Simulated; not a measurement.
Consider the cleavage of the B–Si bond: `CB(O)[SiH2]I` + `OCF` → `CB(O)OCF` + `[SiH3]I`.

Calculated with an electronic-structure code (gas phase, PBE0-D4/def2-TZVP geometries, no zero-point term in ΔE). CCSD(T)/CBS is the MP2 limit (def2-TZVPP, def2-QZVPP) plus CCSD(T) − MP2 in def2-TZVPP, frozen cores. def2 core potentials past Kr. For I outer-core shells are correlated without core-valence functions, which leaves a few kJ/mol of doubt a bond. Each species was taken in one conformer, which may not be the lowest.

`CB(O)[SiH2]I`:

```xyz
11

C     1.509   -0.113    0.675
B     0.160   -0.577    0.044
O    -0.168   -1.891    0.101
Si   -1.121    0.764   -0.808
I    -2.248    1.887    1.070
H     2.035   -0.922    1.187
H     1.346    0.708    1.382
H     2.168    0.294   -0.101
H    -1.008   -2.116   -0.307
H    -2.197    0.136   -1.626
H    -0.475    1.829   -1.619
```

`OCF`:

Z-matrix (Å, degrees):
```
C
F 1 1.381
O 1 1.370 2 111.1
H 1 1.091 2 107.8 3 -117.4
H 1 1.096 2 106.3 3 123.2
H 3 0.962 1 109.3 2 70.7
```

`CB(O)OCF`:

Z-matrix (Å, degrees):
```
C
B 1 1.565
H 1 1.093 2 111.6
H 1 1.095 2 111.2 3 118.9
H 1 1.090 2 111.0 3 -121.2
O 2 1.357 1 120.2 3 126.2
O 2 1.384 1 123.9 3 -54.7
H 6 0.962 2 112.0 1 -179.6
C 7 1.374 2 121.8 1 4.9
F 9 1.374 7 110.0 2 80.4
H 9 1.092 7 108.4 2 -162.2
H 9 1.095 7 112.2 2 -38.8
```

`[SiH3]I`:

Cartesian coordinates in Å:
```
Si -0.112 -0.033 0.170
I 1.214 0.352 -1.840
H 0.262 -1.350 0.734
H -1.545 -0.017 -0.203
H 0.182 1.048 1.139
```

```csv
level,ΔE (eV)
MP2/def2-QZVPP,-1.52
CCSD/CBS(def2),-1.51
```

(1) What does CCSD(T)/CBS give? (An estimate is asked.)

Largest T1 diagnostic among the species: 0.012.

Answers

(1) The program gave: -1.48 eV. The listed levels differ from it by -0.04, -0.03 eV.

From PBE to PBE0 (25 % exact exchange), in def2-TZVPP and without D4, ΔE moves by −0.08 eV. In def2-TZVPP, CCSD(T) changes the Hartree–Fock value by +0.22 eV (the triples alone add +0.03 eV) and MP2 changes it by +0.20 eV.

CCSD(T)/CBS has its own doubt, a few kJ/mol and more with outer-core shells, so smaller differences from it don't rank the levels.

Wall times of runs on species here (5 to 12 atoms): PBE0-D4/def2-TZVPP single point (4 runs), 0.9 to 2 s each; MP2/def2-QZVPP single point (4 runs), 4.3 to 19 s each; PBE0-D4/def2-TZVP relaxation (4 runs), 6.5 to 38 s each; PBE0-D4/def2-TZVP vibrational analysis (3 runs), 24 s to 3.7 min each; CCSD(T)/def2-TZVPP single point (4 runs), 7.5 s to 2.5 min each. They ran on 2 to 4 threads of Intel Xeon Platinum 8488C or Intel Xeon Platinum 8559C (where recorded). Some hosts were shared with other jobs. The program was a development build.
